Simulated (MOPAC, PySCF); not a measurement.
[Ti(F)3(OCH3)], neutral singlet in the gas phase. 

Cartesian coordinates (Å):
```xyz
9

Ti     0.0653     0.0524    -0.1140
F     -0.5535     0.3545     1.5037
F     -0.3896     1.3810    -1.1718
F      1.8179    -0.0745    -0.0556
O     -0.6090    -1.4416    -0.7288
C     -1.1438    -2.6332    -1.2235
H     -1.7206    -2.4413    -2.1544
H     -1.8244    -3.0923    -0.4738
H     -0.3311    -3.3561    -1.4533
```
Charge 0, multiplicity 1.

All levels are single points at this geometry (PBE-D3(BJ)/def2-SVP); Pople sets use spherical d functions. Orbital energies aren't observables, and empty levels follow the basis.

```csv
level,HOMO (eV),LUMO (eV),gap (eV),dipole (D),"vertical IE, Delta-SCF (eV)"
B3LYP-D3(BJ)/def2-TZVP in PySCF,-9.26,-2.57,6.69,3.46,–
PBE-D3(BJ)/def2-TZVP in PySCF,-7.88,-3.13,4.75,3.38,–
TPSSh-D3(BJ)/def2-TZVP in PySCF,-8.63,-2.75,5.87,3.41,–
B3LYP/3-21G in PySCF,-8.47,-1.78,6.69,3.19,–
B3LYP/6-311+G** (LANL2DZ on Ti) in PySCF,-9.45,-3.02,6.43,3.82,–
B3LYP/6-31G* (LANL2DZ on Ti) in PySCF,-9.08,-2.47,6.60,3.45,11.49
B3LYP/LANL2DZ in PySCF,-9.40,-2.99,6.42,4.17,–
BP86/6-31G* (LANL2DZ on Ti) in PySCF,-7.79,-3.05,4.74,3.36,–
M06-2X/6-31G* (LANL2DZ on Ti) in PySCF,-10.94,-1.51,9.42,3.52,–
PBE/6-31G* (LANL2DZ on Ti) in PySCF,-7.67,-2.93,4.73,3.34,11.05
HF/6-31G* (LANL2DZ on Ti) in PySCF,-13.40,1.18,14.58,3.51,10.94
PM6 in MOPAC,-12.38,-2.10,10.29,4.48,–
PM7 in MOPAC,-12.03,-0.48,11.55,4.20,–
```
